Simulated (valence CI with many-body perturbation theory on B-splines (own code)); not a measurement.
The numbers below are computed, except where a source is named.
# Ladder of approximations for Bk⁸³⁺

Method: valence CI with perturbative core correlation (CI+MBPT): four valence electrons over a frozen Dirac-Fock core [Ne], radial functions for each j: 11 s, 11 p, 9 d, 7 f, 5 g, 2 h, 1 i, with the one-electron correlation potential Σ1, the two-electron term Σ2, the three-electron term Σ3, Breit, model QED; selected CI, second order for the rest (own B-spline code, finite nucleus).

The last digits are not significant, and no measured levels were compared; by estimate large intervals hold to a few tenths of a per cent, small ones and those within an open d or f shell to about a per cent.

Each rung adds one term. CI alone is the Dirac-Coulomb CI over the frozen core; QED comes last and gives the full result, which names the levels. Energies are above (3s^2 3p1/2^2) J=0 on the same rung, in Ry.

Levels are named by their leading jj configuration (3d3/2^4 stands for four electrons in 3d with j = 3/2), which in mixed levels can hold well under half, so a name can repeat and another be missing. Letters in brackets count levels of one name in rising energy.

| Level | CI alone | + Σ1 | + Σ2 | + Σ3 | + Breit | Full |
| --- | --- | --- | --- | --- | --- | --- |
| (3s^2 3p1/2 3p3/2) J=1 | 100.66 | 100.69 | 100.72 | 100.72 | 99.56 | 99.59 |
| (3s^2 3p1/2 3p3/2) J=2 | 101.63 | 101.67 | 101.69 | 101.69 | 100.44 | 100.47 |
| (3s 3p1/2^2 3p3/2) J=2 | 120.56 | 120.57 | 120.58 | 120.58 | 120.19 | 119.36 |
| (3s 3p1/2^2 3p3/2) J=1 | 122.91 | 122.91 | 122.91 | 122.91 | 122.34 | 121.69 |
| (3s^2 3p1/2 3d3/2) J=2 | 123.93 | 123.93 | 123.93 | 123.93 | 122.63 | 122.41 |
| (3s^2 3p1/2 3d3/2) J=1 | 129.21 | 129.22 | 129.16 | 129.14 | 128.19 | 127.79 |
| (3s 3p1/2^2 3d3/2) J=1 | 144.14 | 144.12 | 144.10 | 144.10 | 143.77 | 142.68 |
| (3s 3p1/2^2 3d3/2) J=2 | 145.04 | 145.02 | 145.00 | 144.99 | 144.58 | 143.50 |
| (3s^2 3p1/2 3d5/2) J=2 | 147.12 | 147.15 | 147.12 | 147.11 | 145.48 | 145.31 |
| (3s^2 3p1/2 3d5/2) J=3 | 147.51 | 147.54 | 147.53 | 147.51 | 145.73 | 145.57 |
| (3s 3p1/2^2 3d5/2) J=3 | 167.08 | 167.08 | 167.05 | 167.04 | 166.16 | 165.12 |
| (3s 3p1/2^2 3d5/2) J=2 | 168.54 | 168.54 | 168.50 | 168.49 | 167.68 | 166.64 |
| (3s^2 3p3/2^2) J=2 | 203.08 | 203.15 | 203.19 | 203.19 | 200.88 | 200.93 |
| (3s^2 3p3/2^2) J=0 | 205.08 | 205.15 | 205.18 | 205.18 | 202.98 | 203.03 |
| (3s 3p1/2 3p3/2^2) J=2 [a] | 219.89 | 219.93 | 219.98 | 219.98 | 218.46 | 217.69 |
| (3s 3p1/2 3p3/2^2) J=3 | 222.15 | 222.19 | 222.22 | 222.23 | 220.54 | 219.76 |
| (3s 3p1/2 3p3/2^2) J=0 | 222.72 | 222.76 | 222.80 | 222.81 | 221.25 | 220.58 |
| (3s 3p1/2 3p3/2^2) J=2 [b] | 224.26 | 224.30 | 224.32 | 224.32 | 222.44 | 221.88 |
| (3s 3p1/2 3p3/2^2) J=1 [a] | 224.51 | 224.54 | 224.56 | 224.56 | 222.82 | 222.21 |
| (3s 3p1/2 3p3/2^2) J=1 [b] | 225.99 | 226.03 | 226.02 | 226.02 | 224.55 | 223.74 |
| (3s^2 3p3/2 3d3/2) J=3 | 228.60 | 228.64 | 228.64 | 228.62 | 226.18 | 225.97 |
| (3s^2 3p3/2 3d3/2) J=1 | 229.59 | 229.62 | 229.59 | 229.58 | 227.51 | 227.12 |
| (3s^2 3p3/2 3d3/2) J=0 | 229.53 | 229.56 | 229.54 | 229.53 | 227.46 | 227.13 |
| (3s^2 3p3/2 3d3/2) J=2 | 229.81 | 229.85 | 229.81 | 229.80 | 227.78 | 227.30 |
| (3s 3p1/2 3p3/2 3d3/2) J=2 [a] | 241.85 | 241.86 | 241.89 | 241.90 | 240.43 | 239.34 |
| (3s 3p1/2 3p3/2 3d3/2) J=0 | 242.25 | 242.27 | 242.30 | 242.30 | 240.90 | 239.84 |
| (3s 3p1/2 3p3/2 3d3/2) J=1 [a] | 242.57 | 242.58 | 242.61 | 242.61 | 241.11 | 240.06 |
| (3s 3p1/2 3p3/2 3d3/2) J=3 [a] | 243.36 | 243.37 | 243.40 | 243.39 | 241.72 | 240.67 |
| (3p1/2^2 3p3/2^2) J=2 | 244.87 | 244.88 | 244.87 | 244.87 | 243.73 | 242.37 |
| (3s 3p1/2 3p3/2 3d3/2) J=4 | 245.36 | 245.38 | 245.40 | 245.39 | 243.55 | 242.51 |
| (3s 3p1/2 3p3/2 3d3/2) J=2 [b] | 246.47 | 246.48 | 246.48 | 246.47 | 244.73 | 243.78 |

Q: How does the ionisation energy move along the ladder, and which term matters most?

A: CI alone 13123, + Σ1 13125, + Σ2 13125, + Σ3 13125, + Breit 13096, + QED 13093 eV. The largest step is Breit, -29 eV. NIST lists 13090 ± 190 eV (theoretical).

The run behind this took 3.4 min on one thread of Arm Neoverse V1. The host was shared with other jobs, which can slow a run.
